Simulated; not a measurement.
Values are calculated unless marked as measured or tabulated.
All-electron atom: Pu85+ in [He] 2s2 2p5 (the NIST ground configuration).

Level of theory: Dirac Kohn-Sham, relativistic LDA (MacDonald-Vosko exchange, VWN5 correlation), spin-unpolarised, spherical densities, finite nucleus; open shells fill j = l - 1/2 first; Fermi nuclear charge, rms radius 5.8948 fm (a radial shooting solver on a logarithmic mesh with Libxc functionals).

Energy parts (eV):
| part | energy |
|---|---|
| total | -491726.78 |
| kinetic | 650640.26 |
| electron-nucleus | -1165088.06 |
| Hartree | 25645.97 |
| exchange-correlation | -2924.96 |

Orbitals (lengths in bohr, moments of r in powers of bohr):
orbital  occ.  eigenvalue (eV)       <r^4>      <r^2>
1s1/2       2        -130495.0   1.771e-07  0.0002483
2s1/2       2        -31640.01  0.00002193   0.003518
2p1/2       2        -31072.82  0.00001223   0.002394
2p3/2       3        -26692.33  0.00002316   0.003464

The highest occupied level is 2p3/2 at -26692 eV. Summed over all electrons, <r^2> = 0.02271 bohr^2, which gives a Langevin (diamagnetic) susceptibility term of -0.018 x 10^-6 cm^3/mol. For comparison, the ionisation energy in NIST's Atomic Spectra Database is 26920 eV (theoretical). In exact Kohn-Sham theory the highest level is minus the ionisation energy; the functional's error, spin-orbit coupling or QED terms that a run lacks, the filling of open shells and the uncertainty of a tabulated value can all part the two. The density falls to 0.001 e/bohr^3 at r = 0.25 bohr.

Beside tabulated values, note that spin-unpolarised runs miss the spin-polarisation part of the exchange energy of open shells.

Cost: the calculation behind this took 0.03 s of wall time on one thread (processor not recorded).
